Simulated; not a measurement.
The numbers below are computed, except where a source is named.
Se3+, configuration [Ar] 3d10 4p1 4d2 (not the ground configuration).

Code: a radial shooting solver on a logarithmic mesh with Libxc functionals. Model: scalar-relativistic Kohn-Sham, OLYP, spin-polarised, spherical densities, point nucleus; open shells are filled with parallel spins first.

Energy parts (Ry):
part                        energy
total                  -4853.11623
kinetic                 4952.57271
electron-nucleus      -11599.97981
Hartree                 1969.68569
exchange-correlation    -175.39482

Orbitals (lengths in bohr, moments of r in powers of bohr; <r^-3> diverges for s and p1/2):
orbital  occ.  eigenvalue (Ry)  <r^-3>     <r^2>
1s up       1        -922.4850       -  0.002617
1s down     1        -922.4787       -  0.002617
2s up       1        -121.6275       -   0.04525
2s down     1        -121.6118       -   0.04525
2p up       3        -107.4208    1227   0.03583
2p down     3        -107.4053    1227   0.03583
3s up       1        -19.10155       -    0.3775
3s down     1        -19.08595       -    0.3775
3p up       3        -14.64724   174.8    0.4040
3p down     3        -14.63034   174.7    0.4038
3d up       5         -7.28286   20.34    0.4761
3d down     5         -7.26005   20.36    0.4733
4p up       1         -3.09918   18.84     3.752
4p down     0         -2.94476   19.77     3.665
4d up       2         -1.75234   1.604     6.654

The highest occupied level is 4d up at -23.842 eV. The configuration is held as typed, so some empty levels lie below it. Spin moment in Bohr magnetons: 3. The density falls to 0.001 e/bohr^3 at r = 3.93 bohr. Summed over all electrons, <r^2> = 25.30 bohr^2, which gives a Langevin (diamagnetic) susceptibility term of -20 x 10^-6 cm^3/mol.

Cost: the run behind this took 0.18 s on one thread of Intel Xeon Platinum 8488C. The host was shared with other jobs, which can slow a run.
